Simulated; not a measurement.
Harmonic frequencies (cm⁻¹) at PBE0-D4/def2-TZVP from the program: 82, 130, 235, 283, 329, 363, 444, 516, 666, 729, 750, 842, 900, 922, 962, 1122, 1170, 1262, 1409, 2240, 2256, 3070, 3819, 3896.

Each molecule was computed in one conformer, which needn't be the lowest.

(1) Which molecule is it?
A. `C[Si](O)(O)Cl`
B. `O[SiH2]C(O)Cl`
C. `FB1CB(Cl)C1`
D. `OC(Cl)O[SiH3]`

## Answers

(1) B.

Wall times of runs on species here: PBE0-D4/def2-TZVP vibrational analysis (4 runs), 60 s to 3.5 min each. They ran on 4 threads of various AMD EPYC, Arm Neoverse and Intel Xeon processors. Shared hosts; development build.
